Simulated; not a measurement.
```yaml
crystal:
  periodic: [false, false, false]
  atoms:
    - {symbol: Mg, position_ang: [0.578903, 0.496770, 0.544319]}
    - {symbol: Te, position_ang: [0.176070, 0.992488, -1.066284]}
    - {symbol: Mg, position_ang: [-0.496207, -0.579560, -0.544315]}
    - {symbol: Te, position_ang: [-0.150912, -0.850709, 1.066280]}
basis:
  gaussian: {orbitals: def2-SVPD, fitting: {mean_field: cc-pVTZ-jkfit}}
magnetization: {spin_polarized: true, initial_magnetization: 0}
hamiltonian: {xc: {name: r2SCAN}, dispersion: d3bj, pseudopotentials: {relativity: none}}
scf: {omitted_lower_state_checks: [starts]}
```

```sh
$ dft run in.yaml --threads 4 --pin off --events-out ev --progress --plain --max-ram 3916MiB
```

(1) Predict how the program answers.

## Answers

(1) The program refused the input.
```
Warning: the engine holds no damping parameters fitted to this dispersion correction and functional, so the run takes those fitted to r2scan beside the three-body term, which d3bj leaves out (hamiltonian.dispersion, under Limitations)
Functional definition: r2SCAN
Error: [file] the basis set cc-pVTZ-JKFIT has no functions for Mg
```

Time and hardware: the run behind this (4 atoms in its input) lasted 0.25 s of wall time on 4 threads of Arm Neoverse V2. The host was shared with other jobs. The program was a development build.
